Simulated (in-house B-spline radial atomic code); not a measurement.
## Binding energies in Sg VII (Sg6+)

NIST's tabulated ground configuration is [Rn] 5f14; each binding energy is the energy of the ion with one electron taken from that subshell, relaxed, less that of the parent. Level of theory: Dirac-Hartree-Fock, average of configuration, Fermi nucleus of rms radius 5.96664 fm; calculated with a radial B-spline atomic code at the basis-set limit. Energies include first-order Breit, QED and recoil terms.

```
subshell  X-ray name  binding energy (eV)  -ε (eV)  relaxation (eV)
      2s          L1              32898.6  33156.3             71.3
   2p1/2          L2              31866.5  32137.2             78.5
   2p3/2          L3              23997.3  24160.2             68.6
      3s          M1               8807.8   8889.9             41.1
   3p1/2          M2               8331.4   8416.2             43.2
   3p3/2          M3               6439.4   6497.0             37.8
   3d3/2          M4               5715.3   5772.1             42.1
   3d5/2          M5               5373.6   5424.4             40.5
      4s          N1               2524.6   2555.6             20.2
   4p1/2          N2                 2299   2330.1             20.6
   4p3/2          N3               1768.2   1790.3             17.7
   4d3/2          N4               1418.6   1439.6             18.3
   4d5/2          N5                 1328   1347.1             17.5
   4f5/2          N6                  867    886.1             19.0
   4f7/2          N7                841.7    859.9             18.6
      5s          O1                  681    692.1              8.3
   5p1/2          O2                  583    593.6              8.0
   5p3/2          O3                  441    448.1              6.2
   5d3/2          O4                296.9    302.8              5.5
   5d5/2          O5                275.9    281.1              5.1
      6s          P1                171.9    173.9              1.4
   6p1/2          P2                136.7    138.4              1.2
   5f5/2           -                  109    112.2              3.5
   6p3/2          P3                108.3    109.1              0.7
   5f7/2           -                105.3    108.3              3.2
```

Relaxation = -ε minus the binding energy without Breit, QED and recoil terms.

Emission lines follow as differences of binding energies, with λ = 12398.42 eV·Å / E:

```json
{"line": "L3-M5", "holes": "2p3/2 → 3d5/2", "energy (eV)": "18623.7", "wavelength (Å)": "0.66573"}
{"line": "L2-M4", "holes": "2p1/2 → 3d3/2", "energy (eV)": "26151.2", "wavelength (Å)": "0.47411"}
{"line": "L1-M3", "holes": "2s → 3p3/2", "energy (eV)": "26459.2", "wavelength (Å)": "0.46859"}
{"line": "L3-M1", "holes": "2p3/2 → 3s", "energy (eV)": "15189.5", "wavelength (Å)": "0.81625"}
{"line": "L2-N4", "holes": "2p1/2 → 4d3/2", "energy (eV)": "30447.9", "wavelength (Å)": "0.4072"}
{"line": "M5-N7", "holes": "3d5/2 → 4f7/2", "energy (eV)": "4531.9", "wavelength (Å)": "2.7358"}
{"line": "M4-N6", "holes": "3d3/2 → 4f5/2", "energy (eV)": "4848.3", "wavelength (Å)": "2.5573"}
```

Q: What does it cost to remove both a 4s and a 6p3/2 electron?

A: 2651.5 eV, which is 18.63 eV more than the two single binding energies together.

Q: What does it cost to remove both a 4d3/2 and a 5p3/2 electron?

A: 1890.3 eV, which is 30.76 eV more than the two single binding energies together.

Run times: 39 timed runs behind this needed 1.5 to 1.8 s of wall time each (median 1.6 s), on one thread (processor not recorded).
